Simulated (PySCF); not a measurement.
Delta-SCF ions had no search for a lower state. 

Cartesian coordinates (Å):
```xyz
19

B     -0.0018     0.0000     0.0005
B      1.6171    -0.0029     0.0011
B      0.4977     1.5793     0.0013
B     -1.3252     0.9598     0.0007
B     -1.3282    -0.9566    -0.0018
B      0.4929    -1.5804    -0.0010
B      3.2897    -0.0010     0.0022
B      2.7554     1.4403     0.0025
B      1.8354     2.7223     0.0026
B      0.4389     3.2882     0.0022
B     -1.0521     2.8004     0.0017
B     -2.4827     2.1760     0.0012
B     -3.1133     0.7942    -0.0005
B     -3.1157    -0.7936    -0.0022
B     -2.4844    -2.1746    -0.0035
B     -1.0530    -2.7985    -0.0035
B      0.4372    -3.2882    -0.0025
B      1.8337    -2.7217    -0.0011
B      2.7584    -1.4427     0.0006
```
Charge -1, spin multiplicity 1.

**Question.** Give the HOMO, total energy and vertical detachment energy (Delta-SCF) at the level CAM-B3LYP-D3(BJ)/def2-SVPD // PBE0-D3(BJ)/def2-SVP (PySCF).

**Answer.** 
| Property | Result |
|---|---|
| HOMO | -4.09 eV |
| total energy | -471.2664 Ha |
| vertical detachment energy (Delta-SCF) | 4.41 eV |
